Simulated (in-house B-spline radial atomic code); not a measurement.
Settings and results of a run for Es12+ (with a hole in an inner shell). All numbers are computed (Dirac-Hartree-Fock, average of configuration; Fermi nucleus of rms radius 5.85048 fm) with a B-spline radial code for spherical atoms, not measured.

Command:
```bash
python run_scf.py task.json out
```
Settings (nuclear radius in fm, mass in u):
```
Z                99
configuration    1s2 2s2 2p6 3s1 3p6 3d10 4s2 4p6 4d10 4f14 5s2 5p6 5d10 5f6 6s2 6p2
hamiltonian      dirac
method           hf
spin_polarised   False
nucleus          fermi
rms_radius       5.85048
atomic_mass      252.08298
speed_of_light   137.035999084
```

Output (hartree, bohr):
```
 radial grid: 65 intervals, B-splines of order 8, outer radius 15.1181 bohr

 iter        energy (Eh)    residual
    1      -33607.006010    2.21e+00
    2      -33644.008291    8.93e-01
    3      -33654.013751    2.27e-01
    4      -33654.705018    8.03e-02
    5      -33654.759642    2.79e-02
    6      -33654.769200    9.91e-03
    7      -33654.769783    4.04e-04
    8      -33654.769784    4.22e-05
    9      -33654.769784    1.54e-06
   10      -33654.769784    1.97e-07

 total energy                    -33654.76978
 kinetic                           42895.5555
 electron-nucleus                 -87702.1427
 electron-electron                 11151.8175

 first-order corrections (not in the total)
   Gaunt                            54.4335
   retardation                      -5.6835
   frequency dependence             -1.4499
   self-energy                      46.3100
   Uehling                         -13.0112
   Wichmann-Kroll                    0.7492
   recoil                            0.0397

 orbital      occ     eigenvalue          <r>       <r^2>       <1/r>     <1/r^2>       <r^4>       r_max    small
 1s1/2      2.000     -5139.3516    0.0122007 0.000211451     140.535       57484 1.31418e-07    0.007067  1.51e-01
 2s1/2      2.000     -1004.8344    0.0503055  0.00307456     36.1619     9797.99 1.71429e-05     0.04323  3.62e-02
 2p1/2      2.000      -971.5765    0.0402846  0.00208039      36.169     3223.43 9.55661e-06     0.03017  3.65e-02
 2p3/2      4.000      -767.1395    0.0514657  0.00323159     24.8274     849.171 2.05914e-05     0.04001  2.99e-02
 3s1/2      1.000      -271.0377     0.131403   0.0199528     13.0587     2355.83 0.000611024      0.1225  1.26e-02
 3p1/2      2.000      -255.0221     0.122585   0.0176792     12.9967      812.08 0.000502328      0.1127  1.26e-02
 3p3/2      4.000      -206.3118     0.142477   0.0236424     9.98247     217.784 0.000877339       0.132  1.07e-02
 3d3/2      4.000      -183.1493     0.122322    0.017562     9.87218      123.24 0.000543357      0.1009  1.06e-02
 3d5/2      6.000      -173.7489     0.128047    0.019118     9.31423     106.736  0.00063322      0.1059  1.01e-02
 4s1/2      2.000       -79.9439     0.281771   0.0898493     5.65788     672.678   0.0115452      0.2708  4.80e-03
 4p1/2      2.000       -72.8946     0.278885   0.0886627     5.52488     227.111   0.0114812      0.2658  4.66e-03
 4p3/2      4.000       -59.4098     0.315496    0.113136     4.51992     62.8967   0.0185742      0.3013  3.96e-03
 4d3/2      4.000       -48.1886     0.308729    0.109779     4.34661     34.4507   0.0184104      0.2876  3.73e-03
 4d5/2      6.000       -45.7497     0.319389    0.117256     4.14921     29.9299   0.0209206      0.2976  3.56e-03
 4f5/2      6.000       -30.9234     0.301086    0.105148     3.91409     18.4261   0.0190444      0.2477  3.22e-03
 4f7/2      8.000       -30.2408     0.306178    0.108578     3.83963     17.6521   0.0202303       0.252  3.14e-03
 5s1/2      2.000       -24.9974     0.573364    0.367142     2.54981     181.753     0.18707      0.5502  1.63e-03
 5p1/2      2.000       -21.9477     0.590081    0.390474     2.43706     59.3566    0.215003      0.5611  1.53e-03
 5p3/2      4.000       -18.4143     0.662027    0.490821     2.06981     16.8561    0.338706      0.6293  1.28e-03
 5d3/2      4.000       -13.7574     0.711466    0.571489     1.87939     8.51487    0.474796      0.6614  1.09e-03
 5d5/2      6.000       -13.2002     0.735058    0.609463     1.80328     7.40323    0.538899       0.683  1.03e-03
 5f5/2      2.571        -8.0021     0.870998    0.869862     1.47165     3.60907      1.1835       0.766  7.22e-04
 5f7/2      3.429        -7.9055     0.884147    0.895589     1.44591     3.45411     1.25137      0.7782  7.02e-04
 6s1/2      2.000        -9.3061      1.13749     1.43434     1.20728     49.1093     2.79484       1.095  5.30e-04
 6p1/2      0.667        -8.2692      1.20278      1.6062     1.13217     15.5916     3.52369       1.154  4.79e-04
 6p3/2      1.333        -7.3721      1.33482     1.97334    0.988914     4.55708      5.2706       1.287  4.00e-04
```

Cost of the run: 1.7 s on 1 thread of Arm Neoverse V1 (shared host).

For the Dirac Hamiltonian the kinetic term is c α·p + (β - 1)c².
